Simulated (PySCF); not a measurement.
Protons, H atoms and electrons added to or taken from c1ccncc1. Isolated molecules, 0 K electronic values unless said otherwise. One relaxed conformer stands for each flexible species; it need not be the lowest. Strings in code marks are SMILES.

Computed with PySCF 2.14.0 with PBE-D3(BJ)/def2-TZVP // PBE0-D4/def2-TZVP. Delta-SCF ions had no search for a lower state. Excitations are Tamm–Dancoff values on a coarser integration grid. The basis has no diffuse functions, so Rydberg states are missing or too high.

| species | T1 excitation (TDA) (eV) | HOMO (eV) | vertical electron affinity (Delta-SCF) (eV) |
|---|---|---|---|
| proton added at C1 (`C1=CN=C[CH+]C1` (not the most basic site)) | 0.98 | ? | 7.33 |
| proton added at C2 (`C1=CN=CC[CH+]1` (not the most basic site)) | 1.69 | ? | 6.96 |
| proton added at C3 (`C1C[N+]C=CC=1` (not the most basic site)) | ? | -11.69 | 7.14 |
| proton added at N4 (`c1cc[nH+]cc1`) | 4.09 | -12.47 | 4.94 |

**Question.** What belongs in the gaps?

**Answer.** 
- proton added at C1 (`C1=CN=C[CH+]C1` (not the most basic site)), HOMO (eV): -11.60
- proton added at C2 (`C1=CN=CC[CH+]1` (not the most basic site)), HOMO (eV): -11.66
- proton added at C3 (`C1C[N+]C=CC=1` (not the most basic site)), T1 excitation (TDA) (eV): 1.34
